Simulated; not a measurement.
One change: `BC1(C)C=N1` becomes `CC1C=N1`.

PBE0-D4/def2-TZVP geometries, multiplicity 1.

```tsv
property	`BC1(C)C=N1`
size of the dipole moment (ωB97M-V/def2-TZVPP) / D	2.27
LUMO energy (ωB97M-V/def2-TZVPP) / eV	0.22
LUMO energy (B3LYP/def2-TZVPP) / eV	-1.97
HOMO–LUMO gap (ωB97M-V/def2-TZVPP) / eV	10.27
HOMO–LUMO gap (PBE0/def2-TZVPP) / eV	6.12
HOMO energy (B3LYP/def2-TZVPP) / eV	-7.64
```

Question: What does the change do to each property? (Estimate.)

Answer: the program gave:
```
                                          property  `CC1C=N1`  shift
size of the dipole moment (ωB97M-V/def2-TZVPP) / D       2.19  -0.08
             LUMO energy (ωB97M-V/def2-TZVPP) / eV       1.79   1.57
               LUMO energy (B3LYP/def2-TZVPP) / eV      -0.78   1.19
           HOMO–LUMO gap (ωB97M-V/def2-TZVPP) / eV      11.67   1.40
              HOMO–LUMO gap (PBE0/def2-TZVPP) / eV       7.10   0.98
               HOMO energy (B3LYP/def2-TZVPP) / eV      -7.38   0.26
```

With PBE0 the HOMO rises by 0.27 eV and the LUMO rises by 1.24 eV, so the gap widens by about 0.97 eV. PBE moves the HOMO by 0.42 eV and ωB97M-V by 0.17 eV. The zero-point energy changes by -26.2 kJ/mol with -6 modes. Dipoles are sizes alone; their direction can turn.

B3LYP here is the variant with VWN-RPA as its local correlation; programs differ in this.

Positive LUMOs are unbound, so they and the gaps depend on the basis.

Wall-clock times of runs on species here (9 to 11 atoms): PBE0-D4/def2-TZVPP single point (2 runs), 2.6 to 3.2 s each; B97M-V/def2-TZVPP single point (2 runs), 9 to 11 s each; PBE0-D4/def2-TZVP relaxation (2 runs), 18 to 57 s each; PBE0-D4/def2-TZVP vibrational analysis (2 runs), 97 s to 3.2 min each. They ran on 2 threads of Arm Neoverse V1 or Arm Neoverse V2. The hosts were shared with other jobs. The program was a development build.
